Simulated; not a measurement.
Am2+, configuration [Rn] 5f7. Method: scalar-relativistic Kohn-Sham, PBE, spin-unpolarised, spherical densities, finite nucleus; Fermi nuclear charge, rms radius 5.9048 fm; computed with a radial shooting solver on a logarithmic mesh with Libxc functionals.

Normalised radial functions P(r) = r R(r), r in bohr:

r              5s       5d       7s
0.00301    0.2843   0.0006   0.0471
0.004826   0.3070   0.0020   0.0509
0.007737   0.2599   0.0066   0.0430
0.0124     0.0891   0.0216   0.0147
0.01989   -0.2089   0.0654  -0.0347
0.03188   -0.4508   0.1738  -0.0746
0.05111   -0.2285   0.3684  -0.0371
0.08194    0.4764   0.5128   0.0797
0.1314     0.4205   0.1985   0.0655
0.2106    -0.7779  -0.5721  -0.1312
0.3376    -0.1986  -0.4645   0.0009
0.5413     1.4849   0.8592   0.1993
0.8678     0.9070   1.2065  -0.2051
1.391      0.1095   0.4435  -0.2072
2.23       0.0020   0.0486   0.4324
3.576      0.0000   0.0011   0.6065
5.733      0.0000   0.0000   0.2142
9.191      0.0000   0.0000   0.0160

5s: eigenvalue -365.86 eV, 4 radial nodes at r = 0.0145, 0.0603, 0.156, 0.354 bohr, <r> = 0.626 bohr, 90 % of the charge inside 0.883 bohr. 5d: eigenvalue -124.69 eV, 2 radial nodes at r = 0.149, 0.405 bohr, <r> = 0.824 bohr, 90 % of the charge inside 1.20 bohr. 7s (empty): eigenvalue -14.773 eV, 6 radial nodes at r = 0.0145, 0.0601, 0.154, 0.337, 0.712, 1.64 bohr, <r> = 3.44 bohr, 90 % of the charge inside 4.90 bohr.

Time and hardware: the run behind this needed 0.19 s (wall time) on one thread (processor not recorded).
